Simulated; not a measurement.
Species: Hf IV. Configuration: [Xe] 4f14 5f1 (not the ground configuration). Method: scalar-relativistic Kohn-Sham, LDA (Slater exchange, Perdew-Zunger correlation), spin-polarised, spherical densities, point nucleus; open shells are filled with parallel spins first (spin-orbit coupling, left out, can overturn this in heavy ions); computed with a radial shooting solver on a logarithmic mesh with Libxc functionals.

Normalised radial functions P(r) = r R(r), r in bohr:

| r | 5s up | 5s down |
|---|---|---|
| 0.003882 | 0.1465 | 0.1466 |
| 0.005303 | 0.1676 | 0.1677 |
| 0.007303 | 0.1809 | 0.1810 |
| 0.009977 | 0.1765 | 0.1765 |
| 0.01363 | 0.1430 | 0.1431 |
| 0.01862 | 0.0693 | 0.0694 |
| 0.02544 | -0.0466 | -0.0466 |
| 0.03475 | -0.1826 | -0.1827 |
| 0.04748 | -0.2780 | -0.2782 |
| 0.06538 | -0.2390 | -0.2391 |
| 0.08932 | -0.0126 | -0.0126 |
| 0.122 | 0.2975 | 0.2976 |
| 0.1667 | 0.3982 | 0.3984 |
| 0.2278 | 0.0571 | 0.0572 |
| 0.3111 | -0.4744 | -0.4746 |
| 0.4251 | -0.5327 | -0.5329 |
| 0.5854 | 0.1479 | 0.1480 |
| 0.7997 | 0.9143 | 0.9147 |
| 1.093 | 1.1003 | 1.1007 |
| 1.493 | 0.7276 | 0.7274 |
| 2.039 | 0.2816 | 0.2808 |
| 2.786 | 0.0590 | 0.0583 |
| 3.806 | 0.0057 | 0.0055 |
| 5.241 | 0.0002 | 0.0002 |
| 7.16 | 0.0000 | 0.0000 |
| 9.782 | 0.0000 | 0.0000 |
| 13.36 | 0.0000 | 0.0000 |

5s up: eigenvalue -100.89 eV, 4 radial nodes at r = 0.0227, 0.0905, 0.235, 0.554 bohr, <r> = 1.12 bohr, 90 % of the charge inside 1.62 bohr. 5s down: eigenvalue -100.87 eV, 4 radial nodes at r = 0.0227, 0.0905, 0.235, 0.554 bohr, <r> = 1.12 bohr, 90 % of the charge inside 1.62 bohr.

Time and hardware: the calculation behind this needed 0.44 s of wall time on one thread (processor not recorded).
